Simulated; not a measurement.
Candidate structures and what became of them. H7Si3, drawn as [SiH2][SiH2][SiH3]. Multiplicity 2 throughout.

Atoms are numbered as in this geometry, which each start damages in one way:

```xyz
10

Si     2.1000     0.4981     0.1271
Si     0.2216    -0.6684    -0.4206
Si    -1.7589     0.1575     0.4345
H      3.4407    -0.0418    -0.1277
H      2.2082     1.9235    -0.1871
H      0.0297    -0.9211    -1.8670
H      0.4547    -2.0292     0.1076
H     -2.8159    -0.8533     0.5155
H     -2.2985     1.2536    -0.3734
H     -1.5816     0.6809     1.7912
```
Charge 0, spin multiplicity 2.

Method: PBE0/def2-TZVP, unrestricted.

```tsv
	start	first stationary point	final structure	point group	ΔE (kcal/mol)
A	bond Si2-Si3 stretched by 0.5 A	minimum	same bonds	C1	0.0
B	all coordinates scaled by 0.88	minimum	same bonds	C1	0.0
C	bond Si2-H7 stretched by 0.5 A	minimum	same bonds	C1	0.0
```

ΔE is the electronic energy of the final structure above the lowest one found. Bonds are judged by distance (1.2 times the sum of covalent radii, 1.32 for bridging hydrogen, 1.5 where pieces are held stiffly; atoms across a flat four-ring of two O, N, S or halogen bridges, and doubly bridged s-block atoms, are not joined). These are local relaxations, not a global search.
